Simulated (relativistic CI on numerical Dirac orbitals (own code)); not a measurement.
**Mt⁶⁶⁺: q coefficients and field-shift factors**

Calculated at this level of theory: Dirac-Coulomb-Breit CI, KLI orbitals optimised for each configuration, derivatives by finite differences, unscaled Slater integrals, QED left out (own radial code, finite nucleus).

Configurations in the expansion (outside the closed core [Ar] 3d10): 4s2 4p6 4d7, 4s2 4p6 4d6 4f, 4s2 4p5 4d8, 4s2 4p4 4d9, 4s 4p6 4d8, 4p6 4d9, 4s2 4p6 4d6 5s, 4s 4p5 4d9. Levels of other configurations are missing.

With x = (α/α₀)² − 1 an excitation energy changes as ω = ω₀ + qx; K = 2q/ω₀ is the relative enhancement. Terms are leading LS components, so labels can repeat. The field-shift factor is F = δν/δ⟨r²⟩ for the transition from the lowest level.

Lowest level 4s2 4p6 4d7 4F_9/2.

```csv
Level,ω₀ (cm⁻¹),q (cm⁻¹),K,F (GHz/fm²)
4s2 4p6 4d7 2P_3/2,66566,6156,0.185,-5.22
4s2 4p6 4d7 2D_5/2,112458,10150,0.181,3.37
4s2 4p6 4d7 4F_7/2,1058500,1.134e+06,2.14,264
4s2 4p6 4d7 4F_9/2,1095859,1.129e+06,2.06,265
4s2 4p6 4d7 4P_3/2,1111339,1.138e+06,2.05,265
4s2 4p6 4d7 4P_5/2,1126925,1.14e+06,2.02,265
4s2 4p6 4d7 2P_1/2,1129679,1.138e+06,2.01,257
4s2 4p6 4d7 2H_11/2,1146640,1.127e+06,1.96,270
4s2 4p6 4d7 2F_7/2,1185500,1.136e+06,1.92,267
4s2 4p6 4d7 2F_5/2,1199733,1.133e+06,1.89,267
4s2 4p6 4d7 2D_3/2,1303497,1.14e+06,1.75,272
4s2 4p6 4d7 4F_5/2,2155085,2.268e+06,2.1,527
4s2 4p6 4d7 4P_3/2,2179100,2.272e+06,2.09,523
```

At this charge energies of transitions that change n are usually good to better than 1 %, and those within a shell (Δn = 0) to a few per cent.
